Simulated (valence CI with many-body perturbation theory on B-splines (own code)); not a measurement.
**Rg CV: electric-dipole lines**

Level of theory: valence CI with perturbative core correlation (CI+MBPT): five valence electrons over a frozen Dirac-Fock core [He], radial functions for each j: 9 s, 9 p, 8 d, 6 f, 3 g, 1 h, with the one-electron correlation potential Σ1 (screened to all orders), the two-electron term Σ2, the three-electron term Σ3, Breit, model QED; selected single and double excitations, second order for the rest (own B-spline code, finite nucleus).

No measured spectrum was set against this ion. As an estimate, large intervals hold to a few tenths of a per cent, small ones and those within an open d or f shell to about a per cent. Among the levels kept, up to 1800 cm⁻¹ of a level comes from second order outside the variational space, and about a tenth of that is noise between levels of different J, which matters for small intervals. The start configuration was taken from a lighter ion of the sequence.

Lines 101 to 150 of 300 in falling wavelength, among levels below 33508 eV, chosen from the strongest by gf and those to the six lowest levels. Wavelengths and rates use the calculated energies. Electric multipoles are in the length gauge, E1 and E2 with the static RPA response of the core. Weak lines are less certain than strong ones. Lines between different terms over intervals too small for the method are left out, as are lines whose strength nearly cancels. The highest levels of a list are the least certain.

Levels are named by their leading jj configuration (3d3/2^4 stands for four electrons in 3d with j = 3/2), which in mixed levels can hold well under half, so a name can repeat and another be missing. Letters in brackets count levels of one name in rising energy.

| λ vac (nm) | Upper | Lower | A (s⁻¹) | log gf | Branch % |
| --- | --- | --- | --- | --- | --- |
| 0.2859 | (2s^2 2p1/2^2 5p1/2) J=1/2 | (2s^2 2p1/2^2 4s) J=1/2 | 1.34e+14 | -0.48 | 21.2 |
| 0.1935 | (2s^2 2p1/2^2 4p1/2) J=1/2 | (2s^2 2p1/2^2 3d3/2) J=3/2 | 2.07e+14 | -0.63 | 24.4 |
| 0.1914 | (2s^2 2p1/2^2 4s) J=1/2 | (2s^2 2p1/2^2 3p3/2) J=3/2 | 5.39e+14 | -0.23 | 38.8 |
| 0.1756 | (2s^2 2p1/2^2 4p3/2) J=3/2 | (2s^2 2p1/2^2 3d5/2) J=5/2 | 6.97e+13 | -0.89 | 18.0 |
| 0.1673 | (2s^2 2p1/2^2 4f5/2) J=5/2 | (2s^2 2p1/2^2 3d5/2) J=5/2 | 1.08e+14 | -0.57 | 5.9 |
| 0.1647 | (2s^2 2p1/2^2 3p1/2) J=1/2 | (2s 2p1/2^2 2p3/2^2) J=1/2 | 1.55e+10 | -4.90 | 0.0 |
| 0.1646 | (2s^2 2p1/2^2 4f7/2) J=7/2 | (2s^2 2p1/2^2 3d5/2) J=5/2 | 1.66e+15 | 0.73 | 95.1 |
| 0.1570 | (2s^2 2p1/2^2 4d3/2) J=3/2 | (2s^2 2p1/2^2 3p3/2) J=3/2 | 1.56e+14 | -0.64 | 13.5 |
| 0.1543 | (2s^2 2p1/2^2 3s) J=1/2 | (2s^2 2p1/2 2p3/2^2) J=1/2 | 2.61e+09 | -5.73 | 0.0 |
| 0.1541 | (2s^2 2p1/2^2 4f5/2) J=5/2 | (2s^2 2p1/2^2 3d3/2) J=3/2 | 1.67e+15 | 0.55 | 91.9 |
| 0.1520 | (2s^2 2p1/2^2 3s) J=1/2 | (2s^2 2p1/2 2p3/2^2) J=3/2 | 2.84e+09 | -5.71 | 0.0 |
| 0.1518 | (2s^2 2p1/2^2 4d5/2) J=5/2 | (2s^2 2p1/2^2 3p3/2) J=3/2 | 8.27e+14 | 0.23 | 23.2 |
| 0.1290 | (2s^2 2p1/2^2 4s) J=1/2 | (2s^2 2p1/2^2 3p1/2) J=1/2 | 1.32e+14 | -1.18 | 9.5 |
| 0.1256 | (2s^2 2p1/2^2 4p1/2) J=1/2 | (2s^2 2p1/2^2 3s) J=1/2 | 6.29e+14 | -0.53 | 74.3 |
| 0.1245 | (2s^2 2p3/2^3) J=3/2 | (2s 2p1/2^2 2p3/2^2) J=1/2 | 1.95e+12 | -2.74 | 7.3 |
| 0.1221 | (2s^2 2p3/2^3) J=3/2 | (2s 2p1/2^2 2p3/2^2) J=5/2 | 2.11e+12 | -2.72 | 7.9 |
| 0.1163 | (2s^2 2p1/2^2 3p3/2) J=3/2 | (2s 2p1/2^2 2p3/2^2) J=1/2 | 2.26e+10 | -4.74 | 0.0 |
| 0.1162 | (2s^2 2p1/2^2 5p1/2) J=1/2 | (2s^2 2p1/2^2 3d3/2) J=3/2 | 8.42e+13 | -1.47 | 13.4 |
| 0.1150 | (2s^2 2p1/2^2 5s) J=1/2 | (2s^2 2p1/2^2 3p3/2) J=3/2 | 2.37e+14 | -1.03 | 24.6 |
| 0.1142 | (2s^2 2p1/2^2 3p3/2) J=3/2 | (2s 2p1/2^2 2p3/2^2) J=5/2 | 7.92e+10 | -4.21 | 0.1 |
| 0.1125 | (2s^2 2p1/2^2 4d3/2) J=3/2 | (2s^2 2p1/2^2 3p1/2) J=1/2 | 5.06e+14 | -0.42 | 43.6 |
| 0.1111 | (2s^2 2p1/2^2 4p3/2) J=3/2 | (2s^2 2p1/2^2 3s) J=1/2 | 1.19e+14 | -1.05 | 30.6 |
| 0.1111 | (2s 2p1/2 2p3/2^3) J=3/2 [a] | (2s^2 2p1/2 2p3/2^2) J=1/2 | 4.77e+12 | -2.45 | 0.6 |
| 0.1107 | (2s 2p1/2^2 2p3/2^2) J=5/2 | (2s^2 2p1/2^2 2p3/2) J=3/2 | 2.66e+14 | -0.53 | 99.9 |
| 0.1103 | (2s 2p1/2^2 2p3/2 3p3/2) J=1/2 [a] | (2s^2 2p1/2^2 3p3/2) J=3/2 | 1.13e+14 | -1.39 | 7.1 |
| 0.1101 | (2s 2p1/2^2 2p3/2 3s) J=3/2 [a] | (2s^2 2p1/2^2 3s) J=1/2 | 4.59e+13 | -1.48 | 2.0 |
| 0.1100 | (2s 2p1/2 2p3/2^3) J=3/2 [a] | (2s^2 2p1/2 2p3/2^2) J=5/2 | 3.35e+13 | -1.61 | 4.0 |
| 0.1099 | (2s 2p1/2 2p3/2^3) J=3/2 [a] | (2s^2 2p1/2 2p3/2^2) J=3/2 | 7.96e+14 | -0.24 | 94.2 |
| 0.1096 | (2s 2p1/2 2p3/2^3) J=5/2 | (2s^2 2p1/2 2p3/2^2) J=5/2 | 7.74e+14 | -0.08 | 92.9 |
| 0.1095 | (2s 2p1/2 2p3/2^3) J=5/2 | (2s^2 2p1/2 2p3/2^2) J=3/2 | 5.36e+13 | -1.24 | 6.4 |
| 0.1093 | (2p1/2^2 2p3/2^3) J=3/2 | (2s 2p1/2^2 2p3/2^2) J=3/2 | 1.65e+15 | 0.07 | 66.3 |
| 0.1093 | (2p1/2^2 2p3/2^3) J=3/2 | (2s 2p1/2^2 2p3/2^2) J=1/2 | 4.02e+14 | -0.54 | 16.2 |
| 0.1093 | (2s 2p1/2 2p3/2^3) J=3/2 [b] | (2s^2 2p1/2 2p3/2^2) J=1/2 | 5.36e+14 | -0.42 | 27.0 |
| 0.1092 | (2s 2p1/2 2p3/2^3) J=1/2 | (2s^2 2p1/2 2p3/2^2) J=1/2 | 5.53e+14 | -0.70 | 27.6 |
| 0.1092 | (2s 2p1/2^2 2p3/2 3p3/2) J=5/2 [b] | (2s^2 2p1/2^2 3p3/2) J=3/2 | 1.07e+15 | 0.06 | 53.1 |
| 0.1091 | (2p1/2 2p3/2^4) J=1/2 | (2s 2p1/2 2p3/2^3) J=1/2 | 1.10e+15 | -0.41 | 32.7 |
| 0.1091 | (2s 2p1/2^2 2p3/2 3p1/2) J=1/2 | (2s^2 2p1/2^2 3p1/2) J=1/2 | 1.12e+15 | -0.40 | 23.7 |
| 0.1091 | (2s 2p1/2^2 2p3/2 3p1/2) J=3/2 [b] | (2s^2 2p1/2^2 3p1/2) J=1/2 | 1.08e+15 | -0.11 | 33.2 |
| 0.1091 | (2p1/2 2p3/2^4) J=1/2 | (2s 2p1/2 2p3/2^3) J=3/2 [b] | 2.22e+15 | -0.10 | 66.3 |
| 0.1090 | (2s 2p1/2^2 2p3/2 3s) J=1/2 | (2s^2 2p1/2^2 3s) J=1/2 | 1.10e+15 | -0.41 | 31.1 |
| 0.1089 | (2s 2p1/2^2 2p3/2 3p3/2) J=3/2 [b] | (2s^2 2p1/2^2 3p3/2) J=3/2 | 9.94e+14 | -0.15 | 47.8 |
| 0.1088 | (2s 2p3/2^4) J=1/2 | (2s^2 2p3/2^3) J=3/2 | 1.68e+15 | -0.22 | 98.3 |
| 0.1088 | (2s 2p1/2^2 2p3/2 3p3/2) J=1/2 [b] | (2s^2 2p1/2^2 3p3/2) J=3/2 | 9.54e+14 | -0.47 | 68.4 |
| 0.1088 | (2s 2p1/2^2 2p3/2 3s) J=3/2 [b] | (2s^2 2p1/2^2 3s) J=1/2 | 1.04e+15 | -0.13 | 50.0 |
| 0.1088 | (2s 2p1/2^2 2p3/2^2) J=1/2 | (2s^2 2p1/2^2 2p3/2) J=3/2 | 8.63e+14 | -0.51 | 100.0 |
| 0.1087 | (2s 2p1/2^2 2p3/2^2) J=3/2 | (2s^2 2p1/2^2 2p3/2) J=3/2 | 1.69e+15 | 0.08 | 100.0 |
| 0.1085 | (2s^2 2p1/2 2p3/2 3d5/2) J=3/2 | (2s^2 2p1/2^2 3p3/2) J=3/2 | 6.88e+13 | -1.31 | 1.3 |
| 0.1082 | (2s 2p1/2 2p3/2^3) J=3/2 [b] | (2s^2 2p1/2 2p3/2^2) J=5/2 | 1.36e+15 | -0.02 | 68.5 |
| 0.1081 | (2s 2p1/2 2p3/2^3) J=3/2 [b] | (2s^2 2p1/2 2p3/2^2) J=3/2 | 8.29e+13 | -1.24 | 4.2 |
| 0.1081 | (2s 2p1/2 2p3/2^3) J=1/2 | (2s^2 2p1/2 2p3/2^2) J=3/2 | 1.44e+15 | -0.30 | 71.8 |

Run time: the calculation behind this took 2.4 min (wall time) on one thread of Arm Neoverse V2. The host was shared, so the time is rough.
